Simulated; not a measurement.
Reaction (ligand exchange at a B–C bond): `BB(C)CCl` + HCl → `BB(C)Cl` + `CCl`

Isolated molecules relaxed with PBE0-D4/def2-TZVP; ΔE leaves out vibrations. CCSD(T)/CBS is the MP2 limit (def2-TZVPP, def2-QZVPP) plus CCSD(T) − MP2 in def2-TZVPP, frozen cores. This one scheme is used for every species. DFT in def2-TZVPP. HSE06 is defined as in plane-wave codes. One conformer a species, not always the lowest.

`BB(C)CCl`:

Cartesian coordinates in Å:
```
B 1.290 0.843 -0.788
B 0.008 0.020 -0.135
C -1.015 -0.892 -0.893
C -0.132 0.171 1.421
Cl 1.217 1.133 2.129
H 2.367 0.338 -0.943
H 1.189 1.985 -1.140
H -1.235 -0.561 -1.911
H -0.526 -1.872 -0.998
H -1.954 -1.064 -0.360
H -1.061 0.690 1.678
H -0.150 -0.791 1.940
```

HCl:

```xyz
2

Cl   -0.328    0.549    0.014
H     0.328   -0.549   -0.014
```

`BB(C)Cl`:

Z-matrix (Å, degrees):
```
C
B 1 1.555
H 1 1.093 2 112.7
H 1 1.099 2 106.8 3 116.6
H 1 1.092 2 113.8 3 -125.7
Cl 2 1.778 1 118.5 3 -34.3
B 2 1.658 1 131.1 3 148.0
H 7 1.199 2 121.3 1 -94.1
H 7 1.198 2 121.9 1 89.1
```

`CCl`:

```xyz
5

C    -0.130   -0.059   -0.029
Cl    1.455    0.653    0.324
H    -0.278   -0.062   -1.107
H    -0.897    0.543    0.454
H    -0.149   -1.075    0.358
```

Q: Is it downhill or uphill in electronic energy at CCSD(T)/CBS, and by how much? (Best estimate.)

A: The calculation gave: Downhill: ΔE = -89.8 kJ/mol.

Q: What do these levels give: PBE-D4, B97M-V, HSE06, RPA@PBE/def2-TZVPP, MP2/def2-SVP, CCSD(T)/def2-TZVPP? (Estimate.)

A: Computed: PBE-D4 -88.7, B97M-V -91.4, HSE06 -93.2, RPA@PBE/def2-TZVPP -88.9, MP2/def2-SVP -96.2, CCSD(T)/def2-TZVPP -89.2 kJ/mol.

Q: What do rigid-rotor, harmonic-oscillator terms from PBE0-D4/def2-TZVP frequencies (298.15 K, 1 bar) make of the CCSD(T)/CBS value? (Best estimate.)

A: the program gave: ΔZPE = +11.0 kJ/mol, ΔH = -81.0 kJ/mol, ΔS = 12 J/(mol·K), ΔG = -84.7 kJ/mol.

Largest T1 diagnostic among the species: 0.011.

In def2-TZVPP, CCSD(T) changes the Hartree–Fock value by +13.7 kJ/mol (the triples alone add +0.5 kJ/mol) and MP2 changes it by +10.5 kJ/mol. The D4 term adds +5.6 kJ/mol with B3LYP and +3.2 kJ/mol with PBE0; it sums over pairs of atoms, weighted by their polarisabilities, and B3LYP, whose exchange is more repulsive, gets the larger term. Leaving LDA and LC-ωPBE aside and taking each functional with its dispersion term where it has one, the values, not all of them listed here, spread over 7.8 kJ/mol, from B2PLYP to revPBE-D4. LDA lies +10.5 kJ/mol from PBE without D4.

B3LYP here is the variant with VWN-RPA as its local correlation; programs differ in this.

Wall times of runs on species here (2 to 12 atoms): CCSD(T)/def2-SVP single point (4 runs), 0.1 to 5.5 s each on 2 to 4 threads; PBE-D4/def2-TZVPP single point (4 runs), 0.25 to 3.4 s each on 2 to 4 threads; LC-wPBE/def2-TZVPP single point (2 runs), 3 to 3.6 s each on 2 to 4 threads; CCSD(T)/def2-QZVPP single point (2 runs), 0.95 to 28 s each on 2 threads; PBE0-D4/def2-TZVP relaxation (4 runs), 0.65 to 60 s each on 2 to 4 threads; PBE0-D4/def2-TZVP vibrational analysis (4 runs), 1.5 s to 3.1 min each on 2 to 4 threads. They ran on Arm Neoverse V1 or Intel Xeon Platinum 8259CL (where recorded). Some hosts were shared, so the times are rough. The program was a development build.
